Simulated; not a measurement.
Calculated with an electronic-structure code (gas phase, PBE0-D4/def2-TZVP geometries, no zero-point term in ΔE). CCSD(T)/CBS is the MP2 limit (def2-TZVPP, def2-QZVPP) plus CCSD(T) − MP2 in def2-TZVPP, frozen cores. This one scheme is used for every species. DFT in def2-TZVPP. HSE06 is defined as in plane-wave codes. One conformer a species, not always the lowest.

`CCB(C)O` → `CBO` + `C=C`  (β-hydride elimination)

```tsv
level	ΔE (kJ/mol)
HSE06-D4	164.5
CCSD/def2-SVP	146.7
```

(1) What does CCSD(T)/CBS give? (An estimate is asked.)

Largest T1 diagnostic among the species: 0.012.

Answers

(1) The program gave: +145.6 kJ/mol. The listed levels differ from it by 18.9, 1.1 kJ/mol.

In def2-TZVPP, CCSD(T) changes the Hartree–Fock value by +30.3 kJ/mol (the triples alone add +1.1 kJ/mol) and MP2 changes it by +40.6 kJ/mol. The D4 term adds +14.5 kJ/mol with B3LYP and +8.0 kJ/mol with PBE0; it sums over pairs of atoms, weighted by their polarisabilities, and B3LYP, whose exchange is more repulsive, gets the larger term.

B3LYP here is the variant with VWN-RPA as its local correlation; programs differ in this.

CCSD(T)/CBS has its own doubt, a few kJ/mol and more with outer-core shells, so smaller differences from it don't rank the levels.

Wall times of runs on species here (6 to 14 atoms): PBE0-D4/def2-TZVPP single point (3 runs), 0.5 to 3 s each; PBE0-D4/def2-TZVP vibrational analysis (3 runs), 12 s to 3.1 min each. They ran on 2 to 4 threads of AMD EPYC 7R13 or Arm Neoverse V2 (where recorded). Some hosts were shared, and the program was a development build.
